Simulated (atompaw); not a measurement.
## U (Z = 92): variants of one PAW (atompaw) potential

Base potential:

```
Element                 : U (Z = 92)
Generator               : atompaw 4.2.0.5
Type                    : PAW
Functional              : LDA (PW92)
Relativity              : scalar-relativistic
Frozen core             : [Xe] 4f14 5d10 6s2
Valence charge          : 12
Reference configuration : 5f3 6p6 6d1 7s0.5 7p0 (charge +1.5)
Partial waves           : 7s (bound): rc 2.75 bohr; 7s channel at 0.15 Ry: rc 3.00 bohr; 6p (bound): rc 3.00 bohr; 7p (bound, empty): rc 2.70 bohr; 6d (bound): rc 3.00 bohr; 6d channel at -0.2 Ry: rc 3.00 bohr; 5f (bound): rc 1.60 bohr; 5f channel at -0.4 Ry: rc 1.60 bohr
Local potential         : troulliermartins scheme with l = 4 at 0.5 Ry, radius 2.40 bohr
Core correction         : smooth core density matched at 1.70 bohr
Augmentation charge     : besselshape compensation charge, radius 2.90 bohr; PAW radius 3.00 bohr; waves and projectors: custom polynom vanderbiltortho
```

Cutoffs, loose and tight: the cutoffs (Ry, on a coarse ladder) from which the occupation-weighted sum of valence levels, in a spherical-Bessel basis at the reference potential, stays within 10 and 1 mRy of its value at 400 Ry. They see the waves, projectors and local potential, not the compensation charge or the core. A dash means not determined.

A true bound ghost makes a file unfit for plane-wave use even where its test errors are small: the radial tests pick states by their node count and pass the ghost by.

| change | outcome | cutoff, loose | cutoff, tight | bound ghosts |
| --- | --- | --- | --- | --- |
| base | generated | 60 Ry | 90 Ry | s, p |
| wave 6d (bound): rc 3.00 bohr becomes 6d (bound): rc 2.02 bohr | failed: atompaw: The overlap operator has at least one negative eigenvalue! | – | – | – |
| core [Xe] 4f14 5d10, valence charge 14; reference 5f4 6s2 6p6 6d0 7s2 7p0; waves now 6s (bound): rc 2.35 bohr; 7s (bound): rc 2.20 bohr; 6p (bound): rc 2.10 bohr; 7p (bound): rc 3.00 bohr; 6d (bound): rc 3.00 bohr; 6d channel at 2.1 Ry: rc 3.00 bohr; 5f (bound): rc 1.25 bohr; 5f channel at 2.2 Ry: rc 3.00 bohr; local potential troulliermartins scheme with l = 4 at 0.5 Ry, radius 2.55 bohr; core correction smooth core density matched at 1.55 bohr; augmentation besselshape compensation charge, radius 2.65 bohr; PAW radius 3.00 bohr; waves and projectors: custom polynom vanderbiltortho | generated | 80 Ry | 140 Ry | none |
| wave 6d channel at -0.2 Ry: rc 3.00 bohr becomes 6d channel at -0.43 Ry: rc 3.00 bohr | generated | 60 Ry | 90 Ry | s, p |
| local potential troulliermartins scheme with l = 4 at 0.5 Ry, radius 1.50 bohr | generated | 60 Ry | 80 Ry | s, p, d |
| augmentation besselshape compensation charge, radius 2.22 bohr; PAW radius 3.00 bohr; waves and projectors: custom polynom vanderbiltortho | generated | 60 Ry | 90 Ry | s, p |
| augmentation besselshape compensation charge, radius 2.90 bohr; PAW radius 3.00 bohr; waves and projectors: custom polynom gramschmidtortho | generated | 60 Ry | 90 Ry | s, p |
| all radii scaled by about 1.11 (s 3.06, p 3.34, d 3.34, f 1.78 bohr); local potential troulliermartins scheme with l = 4 at 0.5 Ry, radius 2.68 bohr; augmentation besselshape compensation charge, radius 3.24 bohr; PAW radius 3.34 bohr; waves and projectors: custom polynom vanderbiltortho; core correction smooth core density matched at 1.90 bohr | failed: atompaw: The overlap operator has at least one negative eigenvalue! | – | – | – |
| augmentation sinc compensation charge, radius 2.90 bohr; PAW radius 3.00 bohr; waves and projectors: custom polynom vanderbiltortho | generated | 60 Ry | 90 Ry | s, p |

Q: What comes out with this change to the base: functional PBEsol?

A: outcome: generated; cutoff, loose: 60 Ry; cutoff, tight: 80 Ry; bound ghosts: s, p.

Cost: 10 timed runs behind this (2 unconverged or failed) lasted 9.9 s to 2.3 min of wall time each (median 12 s), on one thread (processor not recorded).
